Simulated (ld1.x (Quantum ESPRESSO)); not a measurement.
Pseudopotential generation for francium: TM, PBE, fully relativistic.

Fr, norm-conserving Troullier–Martins (Kleinman–Bylander form), made with ld1.x (Quantum ESPRESSO) 7.5 (PBE, fully relativistic). Core [Xe] 4f14 5d10, reference 6s2 6p6 6d0 7s0 7p0 (charge +1). Waves: 6p (bound): rc 2.85 bohr; 6d (bound, empty): rc 3.40 bohr; 6s (bound): rc 1.90 bohr. Local part: the s channel. Core correction: Bessel-smoothed model core, default radius (core density twice the valence density).

Open shells are filled in proportion to 2j + 1 (rel_dist='average').

Calculated quality:

```json
{
 "Cutoffs needed": "35 Ry and 60 Ry (the cutoffs (Ry, on a coarse ladder) from which the occupation-weighted sum of valence levels, in a spherical-Bessel basis at the reference potential, stays within 10 and 1 mRy of its value at 400 Ry)",
 "Ghost test": "no extra level below or beside the all-electron valence levels (p1/2, p3/2, d3/2, d5/2, s, f tested) (spherical-Bessel basis up to 400 Ry, 20 bohr box)",
 "Configuration tests": "5 of 7 tests not solved or not reliable; not counted: 6s1 6p6 6d0 7s1 7p0 (solver errors, printed error -2.4 eV); 6s2 6p5 6d0 7s1 7p0 (solver errors, printed error -2.3 eV); 6s2 6p6 6d0 7s1 7p0 (solver errors, printed error -1.9 eV); 2 more"
}
```

Generation and tests took about 3.6 s on one core of a shared server CPU.
